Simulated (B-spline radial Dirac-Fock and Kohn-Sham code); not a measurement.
## Levels of muonic ¹⁶⁹Tm

Nucleus: ¹⁶⁹Tm, uniformly charged sphere, rms radius 5.2256 fm (measured, Angeli and Marinova 2013).

Input of the calculation (task.json; shells as n, l, electrons):

```json
{"items": [{
  "Z": 69,
  "q": 0,
  "cfg": [[1, 0, 2], [2, 0, 2], [2, 1, 6], [3, 0, 2], [3, 1, 6], [3, 2, 10], [4, 0, 2], [4, 1, 6], [4, 2, 10], [4, 3, 13], [5, 0, 2], [5, 1, 6], [6, 0, 2]],
  "A": 169,
  "rrms": 5.2256,
  "do": "muonic",
  "nuclei": [[169, 168.934219, 5.2256, "measured", "sphere"]]
}]}
```

Command: `python xray2_run.py task.json out`

The computed values come from a radial B-spline solver: the Dirac equation of a negative muon with reduced mass in the field of a spherical finite nucleus, with the Uehling potential to all orders; nuclear polarisation, deformation, hyperfine structure, self-energy, higher-order vacuum polarisation, relativistic recoil and electron screening are left out. For strongly deformed nuclei the low levels mix with nuclear rotations, which this model lacks.

```
 level  binding (keV)  point nucleus, no QED (keV)  vacuum polarisation (keV)  ⟨r⟩ (fm)
 1s1/2           8332                        14360                     54.134       8.8
 2s1/2           2680                         3654                     14.037      27.6
 2p1/2           3452                         3654                     22.452      17.9
 2p3/2           3333                         3401                     20.693      18.7
 3s1/2           1290                         1595                      5.215      57.5
 3p1/2           1526                         1595                      7.277      45.1
 3p3/2           1495                         1520                      6.894      46.1
 3d3/2           1525                         1520                      6.562      37.6
 3d5/2           1504                         1498                      6.246      38.4
 4d3/2          856.0                        853.7                      2.797      75.7
 4d5/2          846.9                        844.4                      2.676      76.7
 4f5/2          846.7                        844.4                      2.301      65.6
 4f7/2          842.1                        839.9                      2.252      66.2
 5f5/2          541.6                        540.4                      1.136     115.1
 5f7/2          539.2                        538.1                      1.113     115.8
 5g7/2          539.1                        538.1                      0.939     101.0
 5g9/2          537.7                        536.8                      0.928     101.4
 6g7/2          374.3                        373.8                      0.511     161.8
 6g9/2          373.5                        373.0                      0.505     162.3
 6h9/2          373.4                        373.0                      0.415     143.7
6h11/2          372.9                        372.5                      0.412     144.1
```

Task: By how much does the finite nuclear size lower the 1s binding energy?

Result: By 6084 keV, 42.36 % of the point-nucleus value (point value plus vacuum polarisation less the binding energy). The 1s orbit has ⟨r⟩ = 8.8 fm.
